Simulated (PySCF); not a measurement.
# Electron correlation in Ra (radium, neutral)

[Rn] 6d2, high-spin 3F determinant (an excited configuration). All numbers are calculated (PySCF 2.14, scalar relativity by spin-free X2C-1e, in ANO-RCC-VTZP). Frozen: [Rn]; 2 electrons correlated.

With two correlated electrons CCSD is exact within the correlated space (frozen core and kept virtual orbitals).

```tsv
level	correlation energy (mhartree)
CCSD	-3.94
```

Diagnostics: T1 = 0.0017, D1 = 0.0024, largest double amplitude 0.027.

Spin-orbit coupling, absent here, splits the open shell strongly.

Cost of the coupled-cluster step: roughly 4 core-seconds, for 2 correlated electrons.
